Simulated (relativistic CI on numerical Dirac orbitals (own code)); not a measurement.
**Crystal-field levels of Cm²⁺, 5f8**

Calculated by Dirac-Coulomb-Breit CI, separate exchange-only KLI orbitals for each configuration, model QED (radiative potential, 1s self-energy scaled to tabulated hydrogen-like ionisation energies), valence Slater integrals scaled by 0.85, one configuration in a parametric crystal field (own radial code).

Field parameters in Wybourne normalisation. The field is a parameter set, without covalency.

S and J are read from ⟨S²⟩ = S(S + 1) and ⟨J²⟩ = J(J + 1) of each level; they are not fictitious spins.

D3h, B20 = 990, B40 = -230, B60 = -920, B66 = 860 cm⁻¹, the lowest 10 levels:

| E (cm⁻¹) | Degeneracy | S | J |
| --- | --- | --- | --- |
| 0.0 | 1 | 2.79 | 5.99 |
| 0.9 | 1 | 2.79 | 6.00 |
| 171 | 2 | 2.79 | 6.00 |
| 319 | 2 | 2.79 | 6.00 |
| 407 | 1 | 2.79 | 5.99 |
| 447 | 1 | 2.79 | 6.00 |
| 490 | 2 | 2.79 | 6.00 |
| 516 | 2 | 2.79 | 6.00 |
| 523 | 1 | 2.79 | 6.00 |
| 3853 | 1 | 2.77 | 4.61 |

D3d, B20 = -1960, B40 = 10, B43 = -2930, B60 = -650, B63 = 1140, B66 = -1020 cm⁻¹, the lowest 10 levels:

| E (cm⁻¹) | Degeneracy | Irrep | S | J |
| --- | --- | --- | --- | --- |
| 0.0 | 1 | A1 | 2.79 | 5.96 |
| 49.2 | 2 | E | 2.79 | 5.97 |
| 187 | 2 | E | 2.79 | 5.97 |
| 390 | 1 | A2 | 2.79 | 5.97 |
| 455 | 1 | A1 | 2.79 | 5.97 |
| 734 | 2 | E | 2.79 | 5.99 |
| 960 | 2 | E | 2.79 | 5.98 |
| 1156 | 1 | A2 | 2.78 | 5.92 |
| 1160 | 1 | A1 | 2.78 | 5.92 |
| 3909 | 2 | E | 2.81 | 4.78 |

The next free-ion level lies 3788 cm⁻¹ above the lowest; the field splits the ground level into components whose J stays near 6 as long as their spread is small against that gap.

Levels of this model without a field, named by their leading LS term: 7F_6 0, 7F_5 3788, 7F_4 3925, 7F_3 6105, 7F_2 6730, 7F_1 7738, 7F_0 7994, 5D_4 13623 cm⁻¹.
